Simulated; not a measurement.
Born–Oppenheimer molecular dynamics of C$_{4}$H$_{8}$OSi (14 atoms, charge 0, multiplicity 1). It goes on from the last frame of an earlier run, with new velocities.

Computed with RKS PBE0-D4/STO-3G.

```yaml
ensemble: NVE (velocity Verlet)
time_step: 0.5 fs
steps_asked: 250
starting_velocities_drawn_for: 400 K
seed: 175628
```

Frames 2.5 fs apart, positions in Å, forces in eV/Å.

Velocities at 60.0 fs (Å/ps):

```
O 2.88 -2.40 2.30
Si 1.01 4.90 0.19
C -7.47 -11.04 -1.37
C 2.36 7.49 0.70
C 0.70 -7.34 4.75
C 0.33 3.70 -8.33
H 3.24 -23.99 -5.45
H -17.61 -3.19 3.70
H 7.88 9.83 1.75
H 10.78 -14.07 5.26
H -2.58 14.66 22.95
H -30.39 -5.54 -2.99
H -7.41 -4.51 -8.61
H 10.97 13.80 -7.81
```

```xyz
14
Properties=species:S:1:pos:R:3:forces:R:3 time_fs=60.0 energy_less_start_eV=0.125 T=319
O -2.621 -0.987 0.815 -0.92 -0.25 0.20
Si -1.355 -1.476 -0.196 -0.26 -0.09 -0.84
C 0.031 -0.276 0.038 -0.05 0.17 -1.35
C 1.307 -0.406 0.411 1.10 0.15 1.39
C 1.705 1.089 0.118 -0.56 -1.39 -1.15
C 0.207 1.208 -0.363 -0.10 -0.10 1.00
H -2.304 -0.097 1.146 0.00 0.65 0.28
H -1.015 -2.804 0.259 0.29 -0.13 -0.28
H -1.810 -1.510 -1.626 0.47 0.00 1.06
H 1.778 -1.263 0.974 0.08 0.98 -0.94
H 1.937 1.707 0.965 0.37 0.53 1.08
H 2.444 1.302 -0.704 -0.52 -0.50 0.75
H -0.457 1.905 0.186 0.43 -0.03 0.05
H 0.154 1.458 -1.407 -0.34 0.01 -1.24
14
Properties=species:S:1:pos:R:3:forces:R:3 time_fs=62.5 energy_less_start_eV=0.180 T=284
O -2.616 -0.995 0.821 -1.12 -0.62 0.01
Si -1.353 -1.464 -0.197 -0.54 -1.25 -0.23
C 0.015 -0.301 0.032 2.37 1.81 -1.07
C 1.315 -0.388 0.417 -0.52 -1.18 1.16
C 1.705 1.070 0.130 -1.61 0.92 1.68
C 0.207 1.216 -0.382 -0.11 -0.92 0.21
H -2.292 -0.119 1.149 0.09 1.27 0.59
H -1.050 -2.813 0.259 0.32 0.12 -0.41
H -1.778 -1.486 -1.595 0.15 -0.01 0.25
H 1.804 -1.260 0.955 -0.03 1.24 -0.90
H 1.936 1.741 1.029 -0.06 -1.10 -1.26
H 2.368 1.277 -0.699 1.04 -0.11 -0.33
H -0.464 1.895 0.166 0.27 0.23 0.17
H 0.172 1.490 -1.454 -0.26 -0.39 0.15
14
Properties=species:S:1:pos:R:3:forces:R:3 time_fs=65.0 energy_less_start_eV=0.248 T=241
O -2.615 -1.004 0.827 -0.46 1.78 1.04
Si -1.352 -1.455 -0.197 -0.38 -1.77 0.79
C 0.009 -0.318 0.020 3.76 2.71 -0.65
C 1.319 -0.376 0.428 -2.63 -0.17 -0.28
C 1.697 1.054 0.148 -1.48 1.53 0.38
C 0.207 1.220 -0.399 -0.07 -1.27 -0.13
H -2.278 -0.082 1.179 -0.70 -1.09 -0.36
H -1.066 -2.817 0.234 0.34 0.16 -0.38
H -1.739 -1.462 -1.552 -0.35 -0.01 -1.09
H 1.833 -1.195 0.889 0.94 -0.72 0.39
H 1.935 1.720 1.031 0.03 -0.77 -0.95
H 2.345 1.242 -0.705 1.06 -0.07 0.00
H -0.454 1.897 0.157 0.10 0.29 0.14
H 0.174 1.500 -1.496 -0.15 -0.60 1.10
14
Properties=species:S:1:pos:R:3:forces:R:3 time_fs=67.5 energy_less_start_eV=0.158 T=298
O -2.615 -1.007 0.837 -0.51 1.13 0.72
Si -1.352 -1.449 -0.197 -0.47 -1.45 0.36
C 0.022 -0.322 0.004 2.85 2.55 -0.44
C 1.312 -0.365 0.438 -1.80 -0.89 -0.18
C 1.682 1.045 0.166 -0.55 0.62 -3.69
C 0.207 1.218 -0.416 -0.12 -1.23 1.64
H -2.301 -0.095 1.194 -0.43 -0.58 -0.22
H -1.061 -2.812 0.189 0.33 -0.07 -0.19
H -1.718 -1.438 -1.566 -0.39 0.02 -0.83
H 1.911 -1.163 0.839 0.49 -0.71 0.44
H 1.938 1.662 0.988 0.54 1.12 1.42
H 2.379 1.203 -0.706 -0.04 -0.21 1.19
H -0.437 1.915 0.154 0.16 -0.06 -0.15
H 0.168 1.477 -1.484 -0.06 -0.24 -0.07
14
Properties=species:S:1:pos:R:3:forces:R:3 time_fs=70.0 energy_less_start_eV=0.089 T=343
O -2.618 -1.006 0.849 -0.88 -1.37 -0.44
Si -1.353 -1.447 -0.195 -0.57 -0.69 -1.04
C 0.048 -0.313 -0.013 -0.02 1.44 -0.52
C 1.297 -0.359 0.447 1.77 -2.66 0.95
C 1.664 1.040 0.169 0.63 1.50 -2.22
C 0.206 1.209 -0.425 0.08 -0.86 2.45
H -2.346 -0.130 1.200 0.39 1.64 0.60
H -1.037 -2.811 0.132 0.25 -0.21 0.00
H -1.719 -1.414 -1.623 -0.13 0.02 0.62
H 2.010 -1.165 0.813 -1.35 0.83 -0.23
H 1.967 1.656 1.010 -0.07 0.50 0.49
H 2.417 1.153 -0.646 -0.09 0.00 0.55
H -0.412 1.930 0.144 -0.02 -0.21 -0.19
H 0.158 1.439 -1.475 0.00 0.08 -1.03
14
Properties=species:S:1:pos:R:3:forces:R:3 time_fs=72.5 energy_less_start_eV=0.152 T=302
O -2.624 -1.010 0.860 -0.31 0.14 0.24
Si -1.355 -1.446 -0.196 -0.12 -0.12 -1.58
C 0.074 -0.298 -0.034 -2.43 -0.13 -0.37
C 1.290 -0.365 0.461 2.89 -1.39 0.75
C 1.649 1.042 0.161 1.45 2.12 1.41
C 0.206 1.197 -0.423 0.40 -0.05 0.05
H -2.375 -0.094 1.232 0.06 -0.22 -0.28
H -0.999 -2.821 0.074 0.06 0.01 0.12
H -1.728 -1.389 -1.648 -0.06 -0.02 1.18
H 2.040 -1.129 0.777 -1.18 0.14 0.15
H 1.991 1.677 1.059 -1.00 -0.74 -1.34
H 2.454 1.103 -0.558 0.56 0.33 -0.85
H -0.390 1.934 0.125 -0.43 0.00 0.06
H 0.147 1.404 -1.514 0.10 -0.06 0.45
14
Properties=species:S:1:pos:R:3:forces:R:3 time_fs=75.0 energy_less_start_eV=0.244 T=243
O -2.631 -1.012 0.872 0.07 0.99 0.58
Si -1.357 -1.445 -0.200 0.40 0.14 -0.74
C 0.089 -0.283 -0.055 -2.61 -1.62 0.46
C 1.296 -0.377 0.478 0.37 1.74 -0.76
C 1.642 1.055 0.159 2.34 0.53 0.93
C 0.207 1.184 -0.421 0.44 0.88 -1.23
H -2.399 -0.065 1.250 -0.06 -1.36 -0.79
H -0.957 -2.829 0.024 -0.14 0.31 0.19
H -1.742 -1.365 -1.609 -0.29 -0.03 0.39
H 2.009 -1.093 0.755 0.80 -1.96 1.05
H 1.961 1.665 1.042 -0.76 -0.03 -0.49
H 2.515 1.071 -0.511 -0.30 0.50 -0.63
H -0.391 1.937 0.107 -0.42 -0.11 0.05
H 0.143 1.366 -1.531 0.16 0.03 1.00
14
Properties=species:S:1:pos:R:3:forces:R:3 time_fs=77.5 energy_less_start_eV=0.232 T=250
O -2.638 -1.013 0.885 0.01 -1.33 -0.54
Si -1.358 -1.444 -0.205 0.48 0.37 0.73
C 0.091 -0.275 -0.075 -1.54 -2.46 1.42
C 1.305 -0.382 0.492 0.10 1.08 -1.06
C 1.646 1.069 0.160 2.18 -1.62 -1.34
C 0.211 1.175 -0.423 0.34 1.32 -0.12
H -2.423 -0.100 1.228 0.46 0.80 0.09
H -0.922 -2.821 -0.016 -0.21 0.28 0.25
H -1.775 -1.342 -1.550 -0.63 0.01 -0.93
H 2.008 -1.154 0.786 -0.24 -0.55 0.52
H 1.889 1.655 1.003 0.14 1.49 1.65
H 2.559 1.069 -0.500 -1.15 0.64 -0.05
H -0.416 1.931 0.091 -0.05 -0.42 -0.11
H 0.148 1.332 -1.499 0.12 0.41 -0.49
14
Properties=species:S:1:pos:R:3:forces:R:3 time_fs=80.0 energy_less_start_eV=0.146 T=306
O -2.645 -1.018 0.897 0.30 -1.55 -0.69
Si -1.359 -1.442 -0.209 -0.10 0.71 0.59
C 0.086 -0.280 -0.087 -0.05 -2.18 1.97
C 1.314 -0.382 0.500 0.13 -0.74 -0.86
C 1.660 1.077 0.157 0.80 -0.53 1.08
C 0.216 1.173 -0.427 0.43 0.77 0.01
H -2.422 -0.097 1.206 0.42 1.00 0.20
H -0.900 -2.799 -0.040 -0.16 -0.12 0.28
H -1.842 -1.319 -1.539 -0.43 -0.04 -0.74
H 1.993 -1.247 0.848 -1.44 1.54 -0.33
H 1.820 1.718 1.040 0.17 0.13 -0.10
H 2.543 1.105 -0.498 -0.23 0.67 -0.41
H -0.446 1.903 0.071 0.06 -0.19 0.04
H 0.160 1.321 -1.492 0.09 0.53 -1.04
14
Properties=species:S:1:pos:R:3:forces:R:3 time_fs=82.5 energy_less_start_eV=0.112 T=328
O -2.650 -1.027 0.906 1.05 0.91 0.11
Si -1.359 -1.439 -0.212 -1.07 0.74 -0.65
C 0.080 -0.295 -0.090 1.34 -0.92 1.93
C 1.323 -0.385 0.504 -1.50 -0.03 -1.43
C 1.679 1.083 0.159 -0.95 0.67 2.89
C 0.224 1.174 -0.431 0.52 -0.08 -1.72
H -2.400 -0.049 1.192 -0.28 -1.36 -0.46
H -0.887 -2.782 -0.049 -0.13 -0.37 0.24
H -1.932 -1.299 -1.566 0.30 -0.18 0.52
H 1.903 -1.260 0.895 -0.39 0.93 -0.10
H 1.763 1.789 1.073 0.40 -1.25 -1.58
H 2.514 1.180 -0.520 0.59 0.49 -0.59
H -0.472 1.865 0.054 -0.01 0.25 0.26
H 0.178 1.339 -1.535 0.12 0.22 0.59
14
Properties=species:S:1:pos:R:3:forces:R:3 time_fs=85.0 energy_less_start_eV=0.101 T=335
O -2.652 -1.034 0.916 1.18 0.31 -0.23
Si -1.363 -1.434 -0.217 -1.64 0.07 -0.86
C 0.081 -0.315 -0.084 1.72 0.61 1.15
C 1.325 -0.387 0.501 -2.68 1.91 -2.13
C 1.693 1.090 0.174 -0.92 0.09 -0.01
C 0.233 1.175 -0.443 0.16 -0.53 -1.38
H -2.391 -0.065 1.157 -0.28 -0.57 -0.07
H -0.883 -2.785 -0.043 -0.24 -0.13 0.12
H -2.006 -1.289 -1.567 0.75 -0.21 0.93
H 1.794 -1.227 0.941 1.26 -1.08 0.90
H 1.730 1.797 1.028 0.68 -0.41 -0.05
H 2.509 1.282 -0.568 -0.39 -0.19 0.67
H -0.498 1.839 0.050 0.33 0.15 0.09
H 0.203 1.371 -1.551 0.07 -0.01 0.88
14
Properties=species:S:1:pos:R:3:forces:R:3 time_fs=87.5 energy_less_start_eV=0.197 T=274
O -2.649 -1.041 0.924 0.85 -1.74 -0.84
Si -1.369 -1.429 -0.223 -1.30 -0.71 0.23
C 0.090 -0.332 -0.071 0.41 1.67 -0.33
C 1.315 -0.382 0.488 -0.28 0.11 -0.09
C 1.702 1.098 0.188 -1.21 -0.99 -2.85
C 0.244 1.173 -0.462 -0.14 -0.82 0.90
H -2.396 -0.105 1.119 0.12 1.70 0.59
H -0.893 -2.795 -0.030 -0.35 0.22 -0.02
H -2.038 -1.291 -1.518 0.56 -0.09 0.09
H 1.746 -1.237 1.029 0.62 0.41 -0.03
H 1.736 1.786 0.985 0.61 1.06 2.07
H 2.486 1.372 -0.582 -0.47 -0.82 1.04
H -0.504 1.821 0.051 0.60 -0.04 -0.12
H 0.231 1.404 -1.523 -0.01 0.04 -0.63
```

Of the whole run (125 fs, mean temperature of the second half 295 K): The conserved energy stayed within 0.12 meV per atom of its start (net change -0.0029 meV per atom), so the integration is sound. A run of 0.12 ps of so small a system gives no equilibrium averages. Limits of this set-up: minimal basis.

The run took 10 min on 1 thread of Arm Neoverse V1, with other jobs on the host, peak memory 0.21 GiB.
